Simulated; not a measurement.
Values are calculated unless marked as measured or tabulated.
Db I, configuration [Rn] 5f14 6d3 7s2 (the NIST ground configuration). Level of theory: Dirac Kohn-Sham, PBEsol, spin-unpolarised, spherical densities, finite nucleus; open shells fill j = l - 1/2 first; Fermi nuclear charge, rms radius 5.96 fm (estimated from 0.836 A^(1/3) + 0.57 fm) (a radial shooting solver on a logarithmic mesh with Libxc functionals).

X-ray form factor f0, the Fourier transform of the density (f0(0) = 105):

sin(theta)/lambda (1/angstrom)  f0 (electrons)
0.05                                   103.494
0.1                                     99.726
0.15                                    94.990
0.2                                     90.051
0.25                                    85.169
0.3                                     80.432
0.4                                     71.659
0.5                                     64.112
0.6                                     57.827
0.8                                     48.280
1                                       41.448
1.25                                    35.119
1.5                                     30.120
2                                       22.303

Time and hardware: the run behind this needed 2.6 s on one thread (processor not recorded).
